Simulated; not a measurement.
The numbers below are computed, except where a source is named.
Problem. Valence configurations of neutral livermorium (all share [Rn]). Code: a radial shooting solver on a logarithmic mesh with Libxc functionals. Model: scalar-relativistic Kohn-Sham, LDA (Slater exchange, Perdew-Wang correlation), spin-polarised, spherical densities, point nucleus; open shells are filled with parallel spins first (spin-orbit coupling, left out, can overturn this in heavy ions). Order these by energy: 5f13 6d9 7s2 7p6; 5f14 6d10 7p6; 5f13 6d10 7s2 7p5; 5f14 6d9 7s2 7p5; 5f14 6d10 7s1.5 7p4.5; 5f12 6d10 7s2 7p6; 5f12.5 6d10 7s2 7p5.5; 5f14 6d10 7s1 7p5; 5f14 6d10 7s2 7p4.

Solution. From the lowest, in eV above it: 5f14 6d10 7s2 7p4 0.000; 5f14 6d10 7s1.5 7p4.5 8.561; 5f14 6d10 7s1 7p5 17.253; 5f14 6d9 7s2 7p5 22.418; 5f14 6d10 7p6 35.613; 5f13 6d10 7s2 7p5 126.01; 5f13 6d9 7s2 7p6 152.05; 5f12.5 6d10 7s2 7p5.5 193.03; 5f12 6d10 7s2 7p6 262.74. A standard periodic table (an extrapolation for this element) lists [Rn] 5f14 6d10 7s2 7p4 as the ground configuration; this level of theory agrees among the configurations tried. The energies are those of spherical high-spin densities, not of single terms.

Timing: 9 timed runs behind this needed 0.39 to 0.42 s of wall time each (median 0.41 s), on one thread (processor not recorded).
